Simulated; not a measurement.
Stepwise reaction of `O[SiH2]C[SiH2]F` with water, as a gas-phase model of exchange steps in deposition or etching. ΔE in kJ/mol.

Computed with an electronic-structure code on PBE0-D4/def2-TZVP structures; ΔE is electronic, products minus reactants. CBS: MP2 limit from def2 TZ/QZ plus the TZ coupled-cluster correction, frozen cores. This one scheme is used for every species. DFT in def2-TZVPP. B3LYP here is the variant with VWN-RPA as its local correlation; programs differ in this. Each species was taken in one conformer, which may not be the lowest.

```json
{"step": "1", "reaction": "`O[SiH2]C[SiH2]F` + H₂O → `O[SiH](O)C[SiH2]F` + H₂", "PBE-D4": "-103.8", "B3LYP-D4": "-110.3", "ωB97M-V": "-111.5", "CCSD(T)/CBS": "-106.1"}
```

(1) Give the row of step 2, `O[SiH](O)C[SiH2]F` + H₂O → `O[SiH](O)C[SiH](O)F` + H₂. (An estimate is asked.)

(2) By hand: ΔE of the 2 steps together at CCSD(T)/CBS.

Answers

(1) Computed: 
```tsv
step	reaction	PBE-D4	B3LYP-D4	ωB97M-V	CCSD(T)/CBS
2	`O[SiH](O)C[SiH2]F` + H₂O → `O[SiH](O)C[SiH](O)F` + H₂	-107.0	-111.3	-113.3	-108.4
```

(2) (-106.1) + (-108.4) = -214.5 kJ/mol, or -107.2 kJ/mol a step.

In ΔE the steps differ by no more than 2.3 kJ/mol. All are downhill at CCSD(T)/CBS. PBE-D4 differs from CCSD(T)/CBS by 1.4 to 2.3 kJ/mol a step. Only this route is followed, and other bonds may react first. Isolated molecules leave out the surface, adducts and barriers. Largest T1 diagnostic: 0.012.

Wall-clock times of runs on species here (2 to 14 atoms): B97M-V/def2-TZVPP single point (2 runs), 0.15 to 0.55 s each on 2 threads; PBE0-D4/def2-TZVP relaxation (5 runs), 0.15 to 56 s each on 2 to 4 threads, plus one NVIDIA H100 GPU for 2 of the runs. They ran on AMD EPYC 7R13 or Arm Neoverse V1 (where recorded). Some hosts and some GPUs were shared with other jobs. The program was a development build.
